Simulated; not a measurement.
Values are calculated unless marked as measured or tabulated.
Initial-state core-level shifts of neutral seaborgium when its valence configuration changes from [Rn] 5f14 6d4 7s2. Code: a radial shooting solver on a logarithmic mesh with Libxc functionals. Model: scalar-relativistic Kohn-Sham, PBE, spin-polarised, spherical densities, finite nucleus; open shells are filled with parallel spins first (spin-orbit coupling, left out, can overturn this in heavy ions); Fermi nuclear charge, rms radius 5.97 fm (estimated from 0.836 A^(1/3) + 0.57 fm). Shifts are changes of the shell-averaged eigenvalues in eV (positive: less bound); the change of the density at the nucleus, which sets a Mossbauer isomer shift, is in e/bohr^3, on a base of 2.341e+07.

[
 {"valence": "5f13 6d4 7s2 7p1", "3p": "-11.210", "3d": "-11.198", "4p": "-11.017", "4f": "-11.081", "density at nucleus": "+667"},
 {"valence": "5f12 6d6 7s2", "3p": "-15.736", "3d": "-15.698", "4p": "-15.319", "4f": "-15.457", "density at nucleus": "+949"},
 {"valence": "5f13 6d5 7s2", "3p": "-7.565", "3d": "-7.546", "4p": "-7.379", "4f": "-7.444", "density at nucleus": "+458"},
 {"valence": "5f14 6d4 7s1 7p1", "3p": "-1.723", "3d": "-1.722", "4p": "-1.728", "4f": "-1.728", "density at nucleus": "-597"},
 {"valence": "5f13.5 6d4.5 7s2", "3p": "-3.752", "3d": "-3.743", "4p": "-3.664", "4f": "-3.696", "density at nucleus": "+228"},
 {"valence": "5f13 6d4 7s1 7p2", "3p": "-12.800", "3d": "-12.787", "4p": "-12.611", "4f": "-12.676", "density at nucleus": "-71"},
 {"valence": "5f14 6d5 7s1", "3p": "+1.440", "3d": "+1.445", "4p": "+1.433", "4f": "+1.433", "density at nucleus": "-673"},
 {"valence": "5f14 6d4 7p2", "3p": "-3.543", "3d": "-3.540", "4p": "-3.552", "4f": "-3.552", "density at nucleus": "-1376"},
 {"valence": "5f14 6d3 7s1 7p2", "3p": "-5.006", "3d": "-5.011", "4p": "-5.007", "4f": "-5.005", "density at nucleus": "-518"}
]

Run times: 10 timed runs behind this took 0.37 to 0.43 s of wall time each (median 0.4 s), on one thread (processor not recorded).
